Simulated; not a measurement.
All-electron atom: Am+ in [Rn] 5f7 7p1 (not the ground configuration).

All-electron calculation, non-relativistic Kohn-Sham, PBEsol, spin-unpolarised, spherical densities, point nucleus; relativity is left out, which matters for an element this heavy. Program: a radial shooting solver on a logarithmic mesh with Libxc functionals.

Energy parts (hartree):
| part | energy |
|---|---|
| total | -27694.3668 |
| kinetic | 27688.4677 |
| electron-nucleus | -65693.2746 |
| Hartree | 10763.7766 |
| exchange-correlation | -453.3365 |

Orbitals (lengths in bohr, moments of r in powers of bohr; <r^-3> diverges for s and p1/2; r(max) is where P^2 peaks; r(90%) holds 90 % of the orbital's charge):
orbital,occ.,eigenvalue (hartree),<r>,<r^-3>,r(max),r(90%)
1s,2,-3945.404,0.01592,-,0.01057,0.0283
2s,2,-688.8567,0.06653,-,0.05714,0.102
2p,6,-667.2655,0.05608,31100,0.04419,0.0904
3s,2,-175.4639,0.1652,-,0.1541,0.240
3p,6,-164.8177,0.1566,7088,0.1443,0.233
3d,10,-144.9091,0.1355,1295,0.1123,0.208
4s,2,-45.03582,0.3507,-,0.3348,0.498
4p,6,-40.06564,0.3495,1858,0.3311,0.502
4d,10,-30.77859,0.3444,312.9,0.3181,0.507
4f,14,-17.86225,0.3287,81.99,0.2680,0.505
5s,2,-9.91416,0.7178,-,0.6825,1.01
5p,6,-7.95140,0.7464,455.4,0.7017,1.06
5d,10,-4.50214,0.8248,64.22,0.7493,1.20
6s,2,-1.56275,1.628,-,1.474,2.32
6p,6,-1.03089,1.838,67.19,1.621,2.65
5f,7,-0.58647,1.200,8.556,0.9104,1.92
7p,1,-0.20805,5.266,6.189,4.765,7.52

The highest occupied level is 7p at -5.661 eV. Virial ratio -V/T = 2.00021. The electron density at the nucleus is 6.192e+05 e/bohr^3. Summed over all electrons, <r^2> = 89.18 bohr^2, which gives a Langevin (diamagnetic) susceptibility term of -70.6 x 10^-6 cm^3/mol. The density falls to 0.001 e/bohr^3 at r = 4.69 bohr.

Cost: the calculation behind this took 0.16 s on one thread (processor not recorded).
